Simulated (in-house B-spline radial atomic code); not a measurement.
RPA and G0W0 for Ts5+, [Rn] 5f14 6d10 7s2, as one setting changes: the highest l of the empty states. Start: r2SCAN. A dash marks a level of low quasi-particle weight. Computed with a B-spline radial code for spherical atoms: all electrons, scalar-relativistic (spin-free one-electron X2C), finite nucleus, each spin shell either full or empty, empty states to the listed l with an (l + 1/2)⁻⁴ tail; G0W0 by contour deformation at full frequency.

The configuration is carried over from the isoelectronic series.

Without the two-electron picture change, the correlation of inner shells comes somewhat too large for so heavy an element.

```tsv
highest l of the empty states	RPA summed (Eh)	RPA extrapolated (Eh)	G0W0 level (eV)
5	-9.274	-11.28	7s -78.29
6	-10.021	-11.305	7s -78.28
7	?	?	?
8	-10.669	-11.234	7s -78.27
9	-10.811	-11.194	7s -78.26
10	?	?	?
11	-10.955	-11.145	7s -78.26
```

Problem. What belongs in the row for 7?

Solution. RPA summed (Eh): -10.431; RPA extrapolated (Eh): -11.269; G0W0 level (eV): 7s -78.28.

Problem. What belongs in the row for 10?

Solution. RPA summed (Eh): -10.899; RPA extrapolated (Eh): -11.166; G0W0 level (eV): 7s -78.26.

Cost: 7 timed runs behind this took 6.2 to 12 s of wall time each (median 9.9 s), on one thread (processor not recorded).
